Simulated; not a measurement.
Results of a calculation; reference values are marked as such.
The actinium ion Ac49+, 40 electrons, occupied as [Kr] 4d4. Code: a radial shooting solver on a logarithmic mesh with Libxc functionals. Model: scalar-relativistic Kohn-Sham, PBE, spin-polarised, spherical densities, finite nucleus; open shells are filled with parallel spins first (spin-orbit coupling, left out, can overturn this in heavy ions); Fermi nuclear charge, rms radius 5.6697 fm.

Normalised radial functions P(r) = r R(r), r in bohr:

```
   r/bohr * 4s up, o 4p down (the largest magnitude, 2.17, reaches the edge; | marks zero, & curves that meet)
0.0007295                             o  *
0.0009349                             o  *
 0.001208                             o   *
 0.001547                             o    *
 0.001999                             o     *
 0.002582                             |o    *
 0.003309                             |o     *
 0.004274                             |o     *
 0.005521                             | o     *
 0.007075                             |  o   *
  0.00914                             |   o *
  0.01171                             |   * o
  0.01513                             |*      o
  0.01954                          *  |         o
  0.02504                      *      |          o
  0.03235                  *          |           o
  0.04179                  *          |         o
  0.05355                     *       |    o
  0.06917                          o  |*
  0.08864                 o           |          *
   0.1145             o               |                *
   0.1479                 o           |          *
   0.1895                         *   | o
   0.2448        *                    |                  o
   0.3138  *                          |                         o
   0.4053          *                  |                    o
   0.5236                     *       |         o
   0.6709                           * |  o
   0.8667                             &
    1.119                             &
    1.435                             &
```

4s up: eigenvalue -3348.8 eV, 3 radial nodes at r = 0.0164, 0.0674, 0.179 bohr, <r> = 0.311 bohr, 90 % of the charge inside 0.440 bohr. 4p down: eigenvalue -3009.4 eV, 2 radial nodes at r = 0.0628, 0.183 bohr, <r> = 0.325 bohr, 90 % of the charge inside 0.464 bohr.

Time and hardware: the run behind this needed 0.18 s of wall time on one thread (processor not recorded).
